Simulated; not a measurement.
Fractional charge and spin in the 6s shell of polonium: the spin-up occupation runs from 0 to 1 and the spin-down occupation from 0 to 1; the fullest corner is Po2+, [Xe] 4f14 5d10 6p(up 1, down 1) 6s(up 1, down 1). Method: scalar-relativistic Kohn-Sham, PBE, spin-polarised, spherical densities, point nucleus; computed with a radial shooting solver on a logarithmic mesh with Libxc functionals. Energy (eV) above the fullest corner. The planes named below are the two flat planes that join the four corners, with an edge along up + down = one added electron.

down \ up       0    0.25     0.5    0.75       1
0          89.526  75.889  62.932  50.650  39.037
0.25       75.889  62.993  50.769  39.212  28.315
0.5        62.932  50.769  39.270  28.428  18.239
0.75       50.650  39.212  28.428  18.294   8.803
1          39.037  28.315  18.239   8.803   0.000

Corners above the fullest one (they belong to Po3+ and the next ion): (up 1, down 0) 39.037 eV, (up 0, down 1) 39.037 eV, (up 0, down 0) 89.526 eV. With half an added electron in each spin the energy lies 0.233 eV from the planes, and with half an added electron in spin up alone -1.349 eV. The planes are only a guide here: the flat-plane condition holds for ground states with one frontier orbital, while this shell lies below other occupied shells, so the corners above the fullest one are inner-hole states and not the ground states of those ions.

Run times: 15 timed runs behind this took 0.3 to 0.34 s of wall time each (median 0.31 s), on one thread (processor not recorded).
